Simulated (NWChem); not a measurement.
System: C$_{4}$H$_{10}$N, doublet; SMILES CC[N]CC

NWChem printed, in part:

```
             Northwest Computational Chemistry Package (NWChem) 7.3.0
             --------------------------------------------------------

 C2  symmetry detected

                             Geometry "geometry" -> ""
                             -------------------------

 Output coordinates in angstroms (scale by  1.889725989 to convert to a.u.)

  No.       Tag          Charge          X              Y              Z
 ---- ---------------- ---------- -------------- -------------- --------------
    1 C                    6.0000    -2.44593705    -0.00112646    -0.38173439
    2 C                    6.0000    -1.19487094     0.00239383     0.47664461
    3 N                    7.0000     0.00000000     0.00000000    -0.30470439
    4 C                    6.0000     1.19487094    -0.00239383     0.47664461
    5 C                    6.0000     2.44593705     0.00112646    -0.38173439
    6 H                    1.0000    -2.46831547     0.88392300    -1.03481939
    7 H                    1.0000    -2.46867499    -0.89177149    -1.02716439
    8 H                    1.0000    -3.35534229     0.00168318     0.23806961
    9 H                    1.0000    -1.19522128     0.88333184     1.15669261
   10 H                    1.0000    -1.19515475    -0.87267574     1.16422561
   11 H                    1.0000     1.19522128    -0.88333184     1.15669261
   12 H                    1.0000     1.19515475     0.87267574     1.16422561
   13 H                    1.0000     2.46867499     0.89177149    -1.02716439
   14 H                    1.0000     2.46831547    -0.88392300    -1.03481939
   15 H                    1.0000     3.35534229    -0.00168318     0.23806961

 Effective nuclear repulsion energy (a.u.)     178.4414108425

      Symmetry information
      --------------------

 Group name             C2
 Group number              4
 Group order               2
 No. of unique centers     8

                                 NWChem DFT Module
                                 -----------------

 Summary of "ao basis" -> "ao basis" (spherical)
 ------------------------------------------------------------------------------
       Tag                 Description            Shells   Functions and Types
 ---------------- ------------------------------  ------  ---------------------
 C                           6-31g*                  6       14   3s2p1d
 N                           6-31g*                  6       14   3s2p1d
 H                           6-31g*                  2        2   2s

      Symmetry analysis of basis
      --------------------------

        a          46
        b          44

            General Information
            -------------------
          SCF calculation type: DFT
          Wavefunction type:  spin polarized.
          No. of atoms     :    15
          No. of electrons :    41
           Alpha electrons :    21
            Beta electrons :    20
          Charge           :     0
          Spin multiplicity:     2
          Use of symmetry is: on ; symmetry adaption is: on
          Maximum number of iterations: 150
          AO basis - number of functions:    90
                     number of shells:    50
          Convergence on energy requested:  1.00D-06
          Convergence on density requested:  1.00D-05
          Convergence on gradient requested:  5.00D-04

              XC Information
              --------------
                         B3LYP Method XC Potential
                     Hartree-Fock (Exact) Exchange  0.200
                        Slater Exchange Functional  0.800 local
                    Becke 1988 Exchange Functional  0.720 non-local
              Lee-Yang-Parr Correlation Functional  0.810
                  VWN I RPA Correlation Functional  0.190 local

             Grid Information
             ----------------
          Grid used for XC integration:  fine
          Radial quadrature: Mura-Knowles
          Angular quadrature: Lebedev.
          Tag              B.-S. Rad. Rad. Pts. Rad. Cut. Ang. Pts.
          ---              ---------- --------- --------- ---------
          C                   0.70       70          13.0       590
          N                   0.65       70          10.0       590
          H                   0.35       60          13.0       590
          Grid pruning is: on
          Number of quadrature shells:   510
          Spatial weights used:  Erf1

      Superposition of Atomic Density Guess
      -------------------------------------

 Sum of atomic energies:        -209.91708023

      Non-variational initial energy
      ------------------------------

[...]

                         DFT ENERGY GRADIENTS

    atom               coordinates                        gradient
                 x          y          z           x          y          z
   1 C      -4.622151  -0.002129  -0.721373    0.006350   0.000021   0.005912
   2 C      -2.257979   0.004524   0.900728    0.001740  -0.000037  -0.012749
   3 N       0.000000   0.000000  -0.575808    0.000000   0.000000   0.010767
   4 C       2.257979  -0.004524   0.900728   -0.001740   0.000037  -0.012749
   5 C       4.622151   0.002129  -0.721373   -0.006350  -0.000021   0.005912
   6 H      -4.664440   1.670372  -1.955525    0.000200   0.002511  -0.001879
   7 H      -4.665119  -1.685204  -1.941059    0.000201  -0.002527  -0.001859
   8 H      -6.340678   0.003181   0.449886   -0.002577   0.000008   0.001562
   9 H      -2.258641   1.669255   2.185832    0.000354   0.001874   0.001806
  10 H      -2.258515  -1.649118   2.200067    0.000361  -0.001860   0.001824
  11 H       2.258641  -1.669255   2.185832   -0.000354  -0.001874   0.001806
  12 H       2.258515   1.649118   2.200067   -0.000361   0.001860   0.001824
  13 H       4.665119   1.685204  -1.941059   -0.000201   0.002527  -0.001859
  14 H       4.664440  -1.670372  -1.955525   -0.000200  -0.002511  -0.001879
  15 H       6.340678  -0.003181   0.449886    0.002577  -0.000008   0.001562
```

Level: B3LYP/6-31G* (spherical d), spin-unrestricted. In the optimisation the excess spin sits in b (C2, its own frame). The geometry was optimised at PBE0/def2-SVP, spin-unrestricted. No frequency run checked for a minimum. No stability test was run on the SCF state.

Problem. Write an input that gives this output.

Solution. This is not unique; one that fits is the input that was run:
```
start job
memory heap 200 mb stack 900 mb global 1100 mb
geometry units angstroms noautoz
  C     -2.445921     0.008931    -0.389716
  C     -1.194851     0.007307     0.468663
  N      0.000000     0.000000    -0.312686
  C      1.194851    -0.007307     0.468663
  C      2.445921    -0.008931    -0.389716
  H     -2.464660     0.894065    -1.042801
  H     -2.472321    -0.881613    -1.035146
  H     -3.355307     0.015480     0.230088
  H     -1.191579     0.888239     1.148711
  H     -1.198733    -0.867754     1.156244
  H      1.191579    -0.888239     1.148711
  H      1.198733     0.867754     1.156244
  H      2.472321     0.881613    -1.035146
  H      2.464660    -0.894065    -1.042801
  H      3.355307    -0.015480     0.230088
end
basis spherical
  * library 6-31g*
end
dft
  odft
  mult 2
  xc b3lyp
  grid fine
  iterations 150
  mulliken
end
task dft gradient
```
